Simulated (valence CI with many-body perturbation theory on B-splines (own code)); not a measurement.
# E1 line list for Og LXXXVI

Computed by configuration interaction combined with many-body perturbation theory (CI+MBPT): five valence electrons over a frozen Dirac-Fock core [Ar] 3d10, a basis of 9 s, 9 p, 8 d, 6 f, 3 g, 1 h functions for each j, with the one-electron correlation potential Σ1 (screened to all orders), the two-electron term Σ2, the three-electron term Σ3, Breit, model QED; selected single and double excitations, second order for the rest (own B-spline code, finite nucleus).

The last digits are not significant, and no measured levels were compared; by estimate large intervals hold to a few tenths of a per cent, small ones and those within an open d or f shell to about a per cent. Among the levels kept, up to 640 cm⁻¹ of a level comes from second order outside the variational space, and about a tenth of that is noise between levels of different J, which matters for small intervals. The start configuration was taken from a lighter ion of the sequence.

Lines 201 to 250 of 252 in falling wavelength, among levels below 18225 × 10³ cm⁻¹, chosen from the strongest by gf and those to the six lowest levels. Wavelengths and rates use the calculated energies. Electric multipoles are in the length gauge, E1 and E2 with the static RPA response of the core. Weak lines are less certain than strong ones. Lines between different terms over intervals too small for the method are left out, as are lines whose strength nearly cancels. The highest levels of a list are the least certain.

Levels are named by their leading jj configuration (3d3/2^4 stands for four electrons in 3d with j = 3/2), which in mixed levels can hold well under half, so a name can repeat and another be missing. Letters in brackets count levels of one name in rising energy.

| λ vac (nm) | Upper | Lower | A (s⁻¹) | S (a.u.) with core polarisation | S without |
| --- | --- | --- | --- | --- | --- |
| 0.8003 | (4s 4p1/2^2 4p3/2 4d3/2) J=3/2 [b] | (4s^2 4p1/2^2 4d3/2) J=3/2 | 2.82e+13 | 2.85e-02 | 2.97e-02 |
| 0.7978 | (4s 4p1/2^2 4p3/2^2) J=1/2 | (4s^2 4p1/2^2 4p3/2) J=3/2 | 2.73e+13 | 1.37e-02 | 1.42e-02 |
| 0.7971 | (4s 4p1/2^2 4p3/2^2) J=3/2 | (4s^2 4p1/2^2 4p3/2) J=3/2 | 5.18e+13 | 5.18e-02 | 5.39e-02 |
| 0.7968 | (4s 4p1/2^2 4p3/2 4d3/2) J=5/2 [b] | (4s^2 4p1/2^2 4d3/2) J=3/2 | 5.28e+13 | 7.90e-02 | 8.23e-02 |
| 0.7963 | (4s 4p1/2^2 4p3/2 4d5/2) J=3/2 [b] | (4s^2 4p1/2^2 4d5/2) J=5/2 | 3.21e+13 | 3.20e-02 | 3.33e-02 |
| 0.7956 | (4s 4p1/2^2 4p3/2 4d3/2) J=1/2 [b] | (4s^2 4p1/2^2 4d3/2) J=3/2 | 4.35e+13 | 2.16e-02 | 2.25e-02 |
| 0.7940 | (4s 4p1/2^2 4p3/2 4d5/2) J=5/2 [b] | (4s^2 4p1/2^2 4d5/2) J=5/2 | 2.86e+13 | 4.23e-02 | 4.41e-02 |
| 0.7681 | (4s^2 4p1/2 4d3/2 4d5/2) J=7/2 [a] | (4s^2 4p1/2^2 4d5/2) J=5/2 | 5.57e+10 | 9.97e-05 | 1.04e-04 |
| 0.7664 | (4s^2 4p1/2 4d3/2 4d5/2) J=5/2 [a] | (4s^2 4p1/2^2 4d5/2) J=5/2 | 2.16e+12 | 2.88e-03 | 3.01e-03 |
| 0.7654 | (4s^2 4p1/2 4p3/2 4d3/2) J=5/2 [a] | (4s^2 4p1/2^2 4p3/2) J=3/2 | 5.33e+09 | 7.07e-06 | 7.46e-06 |
| 0.7644 | (4s^2 4p1/2 4p3/2 4d3/2) J=3/2 [a] | (4s^2 4p1/2^2 4p3/2) J=3/2 | 3.97e+12 | 3.50e-03 | 3.66e-03 |
| 0.7643 | (4s^2 4p1/2 4p3/2 4d3/2) J=1/2 [a] | (4s^2 4p1/2^2 4p3/2) J=3/2 | 8.15e+08 | 3.59e-07 | 3.95e-07 |
| 0.7632 | (4s^2 4p1/2 4d3/2 4d5/2) J=3/2 [a] | (4s^2 4p1/2^2 4d5/2) J=5/2 | 1.06e+12 | 9.33e-04 | 9.74e-04 |
| 0.7622 | (4s^2 4p1/2 4d3/2^2) J=5/2 | (4s^2 4p1/2^2 4d3/2) J=3/2 | 3.17e+13 | 4.15e-02 | 4.34e-02 |
| 0.7559 | (4s^2 4p1/2 4p3/2 4f5/2) J=7/2 [a] | (4s^2 4p1/2^2 4d5/2) J=5/2 | 3.58e+08 | 6.10e-07 | 6.39e-07 |
| 0.7557 | (4s^2 4p1/2 4p3/2 4f5/2) J=5/2 [a] | (4s^2 4p1/2^2 4d5/2) J=5/2 | 7.70e+09 | 9.85e-06 | 1.04e-05 |
| 0.7548 | (4s^2 4p1/2 4p3/2 4f5/2) J=3/2 [a] | (4s^2 4p1/2^2 4d5/2) J=5/2 | 4.92e+11 | 4.17e-04 | 4.36e-04 |
| 0.7544 | (4s^2 4p1/2 4p3/2 4f5/2) J=7/2 [b] | (4s^2 4p1/2^2 4d5/2) J=5/2 | 5.05e+13 | 8.56e-02 | 8.94e-02 |
| 0.7532 | (4s^2 4p1/2 4p3/2 4f5/2) J=5/2 [b] | (4s^2 4p1/2^2 4d5/2) J=5/2 | 3.32e+13 | 4.20e-02 | 4.39e-02 |
| 0.7477 | (4s^2 4p1/2 4p3/2 4f5/2) J=3/2 [b] | (4s^2 4p1/2^2 4d5/2) J=5/2 | 1.75e+13 | 1.44e-02 | 1.51e-02 |
| 0.7474 | (4s^2 4p1/2 4p3/2 4d3/2) J=5/2 [b] | (4s^2 4p1/2^2 4p3/2) J=3/2 | 8.36e+13 | 1.03e-01 | 1.08e-01 |
| 0.7456 | (4s^2 4p1/2 4p3/2 4d3/2) J=3/2 [b] | (4s^2 4p1/2^2 4p3/2) J=3/2 | 1.22e+14 | 9.98e-02 | 1.04e-01 |
| 0.7456 | (4s^2 4p1/2 4d3/2^2) J=1/2 | (4s^2 4p1/2^2 4d3/2) J=3/2 | 7.94e+13 | 3.25e-02 | 3.40e-02 |
| 0.7448 | (4s^2 4p1/2 4p3/2 4d3/2) J=1/2 [b] | (4s^2 4p1/2^2 4p3/2) J=3/2 | 9.62e+13 | 3.92e-02 | 4.10e-02 |
| 0.7446 | (4s^2 4p1/2 4d3/2 4d5/2) J=5/2 [b] | (4s^2 4p1/2^2 4d5/2) J=5/2 | 7.18e+13 | 8.78e-02 | 9.18e-02 |
| 0.7435 | (4s^2 4p1/2 4d3/2 4d5/2) J=3/2 [b] | (4s^2 4p1/2^2 4d5/2) J=5/2 | 8.85e+13 | 7.18e-02 | 7.50e-02 |
| 0.7419 | (4s^2 4p1/2 4d3/2^2) J=3/2 | (4s^2 4p1/2^2 4d3/2) J=3/2 | 1.52e+14 | 1.23e-01 | 1.28e-01 |
| 0.7392 | (4s^2 4p1/2 4d3/2 4d5/2) J=7/2 [b] | (4s^2 4p1/2^2 4d5/2) J=5/2 | 5.09e+13 | 8.12e-02 | 8.49e-02 |
| 0.7059 | (4s 4p1/2^2 4p3/2 4d5/2) J=5/2 [a] | (4s^2 4p1/2^2 4d3/2) J=3/2 | 4.76e+07 | 4.96e-08 | 5.07e-08 |
| 0.7012 | (4s 4p1/2^2 4p3/2 4d5/2) J=3/2 [a] | (4s^2 4p1/2^2 4d3/2) J=3/2 | 5.72e+11 | 3.89e-04 | 4.06e-04 |
| 0.6934 | (4s 4p1/2^2 4p3/2 4d5/2) J=1/2 | (4s^2 4p1/2^2 4d3/2) J=3/2 | 1.42e+11 | 4.66e-05 | 4.78e-05 |
| 0.6920 | (4s 4p1/2^2 4p3/2 4d5/2) J=3/2 [b] | (4s^2 4p1/2^2 4d3/2) J=3/2 | 4.37e+09 | 2.86e-06 | 2.98e-06 |
| 0.6902 | (4s 4p1/2^2 4p3/2 4d5/2) J=5/2 [b] | (4s^2 4p1/2^2 4d3/2) J=3/2 | 9.42e+09 | 9.17e-06 | 9.60e-06 |
| 0.6693 | (4s^2 4p1/2 4d3/2 4d5/2) J=5/2 [a] | (4s^2 4p1/2^2 4d3/2) J=3/2 | 2.64e+09 | 2.34e-06 | 2.46e-06 |
| 0.6689 | (4s^2 4p1/2 4p3/2 4d5/2) J=3/2 [a] | (4s^2 4p1/2^2 4p3/2) J=3/2 | 7.07e+10 | 4.18e-05 | 4.34e-05 |
| 0.6676 | (4s^2 4p1/2 4p3/2 4d5/2) J=5/2 [a] | (4s^2 4p1/2^2 4p3/2) J=3/2 | 6.54e+10 | 5.76e-05 | 6.02e-05 |
| 0.6669 | (4s^2 4p1/2 4d3/2 4d5/2) J=3/2 [a] | (4s^2 4p1/2^2 4d3/2) J=3/2 | 5.07e+10 | 2.97e-05 | 3.10e-05 |
| 0.6657 | (4s^2 4p1/2 4d3/2 4d5/2) J=1/2 | (4s^2 4p1/2^2 4d3/2) J=3/2 | 2.20e+06 | 6.40e-10 | 7.30e-10 |
| 0.6619 | (4s^2 4p1/2 4p3/2 4d5/2) J=5/2 [b] | (4s^2 4p1/2^2 4p3/2) J=3/2 | 4.88e+09 | 4.19e-06 | 4.46e-06 |
| 0.6611 | (4s^2 4p1/2 4p3/2 4f5/2) J=5/2 [a] | (4s^2 4p1/2^2 4d3/2) J=3/2 | 2.34e+08 | 2.00e-07 | 2.16e-07 |
| 0.6604 | (4s^2 4p1/2 4p3/2 4f5/2) J=3/2 [a] | (4s^2 4p1/2^2 4d3/2) J=3/2 | 3.93e+09 | 2.24e-06 | 2.34e-06 |
| 0.6592 | (4s^2 4p1/2 4p3/2 4f5/2) J=5/2 [b] | (4s^2 4p1/2^2 4d3/2) J=3/2 | 2.99e+10 | 2.53e-05 | 2.64e-05 |
| 0.6586 | (4s^2 4p1/2 4p3/2 4d5/2) J=3/2 [b] | (4s^2 4p1/2^2 4p3/2) J=3/2 | 1.30e+11 | 7.34e-05 | 7.64e-05 |
| 0.6581 | (4s^2 4p1/2 4p3/2 4d5/2) J=1/2 | (4s^2 4p1/2^2 4p3/2) J=3/2 | 2.33e+11 | 6.57e-05 | 6.79e-05 |
| 0.6549 | (4s^2 4p1/2 4p3/2 4f5/2) J=3/2 [b] | (4s^2 4p1/2^2 4d3/2) J=3/2 | 9.81e+08 | 5.44e-07 | 5.90e-07 |
| 0.6530 | (4s^2 4p1/2 4p3/2 4f5/2) J=1/2 | (4s^2 4p1/2^2 4d3/2) J=3/2 | 7.19e+08 | 1.98e-07 | 1.30e-07 |
| 0.6526 | (4s^2 4p1/2 4d3/2 4d5/2) J=5/2 [b] | (4s^2 4p1/2^2 4d3/2) J=3/2 | 3.68e+09 | 3.03e-06 | 3.16e-06 |
| 0.6518 | (4s^2 4p1/2 4d3/2 4d5/2) J=3/2 [b] | (4s^2 4p1/2^2 4d3/2) J=3/2 | 1.95e+10 | 1.07e-05 | 1.10e-05 |
| 0.5710 | (4s 4p1/2^2 4d3/2^2) J=3/2 | (4s^2 4p1/2^2 4p3/2) J=3/2 | 7.77e+07 | 2.86e-08 | 3.29e-08 |
| 0.5682 | (4s 4p1/2^2 4d3/2^2) J=5/2 | (4s^2 4p1/2^2 4p3/2) J=3/2 | 4.50e+10 | 2.44e-05 | 2.56e-05 |

The run behind this needed 6.9 min (wall time) on one thread of Arm Neoverse N1. The host was shared, so the time is rough.
